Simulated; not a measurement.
A set of 12 reactions (ligand exchange), with CCSD(T)/CBS values in kJ/mol:

| reaction | ΔE |
| --- | --- |
| `NC[SiH2]F` + CH₃OH → `CO[SiH2]CN` + H–F | 39.1 |
| `C[O][Mg][OH]` + HBr → `C[O][Mg][Br]` + H₂O | -94.2 |
| `C[Se]B(F)Cl` + `CC(C)N` → `CC(C)NB(F)Cl` + `C[SeH]` | -60.7 |
| `[SiH3][O][GaH][SH]` + H–F → `[F][GaH][O][SiH3]` + H₂S | 9.0 |
| `F[SiH2][CH2][AlH2]` + `C[SeH]` → `C[Se][AlH2]` + `C[SiH2]F` | -112.0 |
| `O[SiH2][GeH2][F]` + H₂S → `O[SiH2]S` + `[F][GeH3]` | -61.4 |
| `O[SiH2][SiH2][SeH]` + `OCF` → `FCO[SiH2][SeH]` + `O[SiH3]` | -92.7 |
| `B[SiH](F)BCl` + H–F → `B[SiH](F)F` + `BCl` | -159.9 |
| `[OH][AlH][S]BF` + CH₃SH → `C[S][AlH][OH]` + `FBS` | 19.1 |
| `[F][Ga]([Cl])[Br]` + HBr → `[F][Ga]([Br])[Br]` + HCl | -13.1 |
| `[SiH3][O][GaH][SH]` + HBr → `[SiH3][O][GaH][Br]` + H₂S | -37.8 |
| `[F][Al]([F])[Zn][O][SiH3]` + `BS` → `B[S][Al]([F])[F]` + `[SiH3][O][ZnH]` | -56.6 |

Calculated with an electronic-structure code (gas phase, PBE0-D4/def2-TZVP geometries, no zero-point term in ΔE). CCSD(T)/CBS is the MP2 limit (def2-TZVPP, def2-QZVPP) plus CCSD(T) − MP2 in def2-TZVPP, frozen cores. This one scheme is used for every species. Functionals use def2-TZVPP. B3LYP here is the variant with VWN-RPA as its local correlation; programs differ in this. For Br, Ga, Ge, Mg, Se outer-core shells are correlated without core-valence functions, which leaves a few kJ/mol of doubt a bond. Scalar relativity is left out up to krypton. Each species was taken in one conformer, which may not be the lowest. Close contacts that the SMILES don't draw, and that count in the energies: F···Al 2.04 Å in `[OH][AlH][S]BF`; H···Al 1.92 Å in `B[S][Al]([F])[F]`.

**Question.** Give the mean, mean absolute and largest difference (level minus CCSD(T)/CBS, kJ/mol) for: PBE0-D4, B3LYP-D4, ωB97X-V, ωB97M-V, B2PLYP, PBE, r2SCAN, PBE0, B3LYP, CCSD/def2-TZVPP, CCSD(T)/def2-TZVPP, HF/def2-QZVPP, MP2/def2-QZVPP, CCSD/CBS(def2). (Estimate.)

**Answer.** The calculation gave: 
| level | mean | mean absolute | largest |
| --- | --- | --- | --- |
| PBE0-D4 | 2.6 | 4.8 | 19.6 |
| B3LYP-D4 | 0.0 | 4.3 | 11.9 |
| ωB97X-V | -0.9 | 3.7 | -13.2 |
| ωB97M-V | -1.2 | 3.2 | -8.9 |
| B2PLYP | -2.1 | 5.5 | -13.8 |
| PBE | 5.7 | 8.2 | 25.5 |
| r2SCAN | -0.2 | 3.3 | -8.8 |
| PBE0 | 2.3 | 5.0 | 18.1 |
| B3LYP | -0.6 | 7.5 | 18.9 |
| CCSD/def2-TZVPP | -2.2 | 3.7 | -9.9 |
| CCSD(T)/def2-TZVPP | -1.0 | 2.0 | -6.8 |
| HF/def2-QZVPP | -11.2 | 18.0 | -40.5 |
| MP2/def2-QZVPP | -2.7 | 3.8 | -9.2 |
| CCSD/CBS(def2) | -1.1 | 2.3 | -5.2 |

The largest T1 diagnostic in the set is 0.016, for `[SiH3][O][ZnH]` (customary mark 0.02).

CCSD(T)/CBS is a level of theory with its own doubt, and the functionals carry their triple-zeta basis error, so these figures describe this set and don't rank the functionals.

Wall times of runs on species here (2 to 15 atoms): PBE0-D4/def2-TZVPP single point (40 runs), 0.15 to 4.7 s each on 2 to 4 threads, plus one NVIDIA H100 GPU for 2 of the runs; wB97X-V/def2-TZVPP single point (40 runs), 0.4 to 13 s each on 2 to 4 threads, plus one NVIDIA H100 GPU for 2 of the runs; CCSD(T)/def2-TZVPP single point (38 runs), 0.25 s to 6.1 min each on 2 to 4 threads, plus one NVIDIA H100 GPU for 6 of the runs; PBE0-D4/def2-TZVP vibrational analysis (35 runs), 0.8 s to 2.9 min each on 2 to 4 threads, plus one NVIDIA H100 GPU for 3 of the runs. They ran on various AMD EPYC, Arm Neoverse and Intel Xeon processors (where recorded). Some hosts and some GPUs were shared with other jobs. The program was a development build.
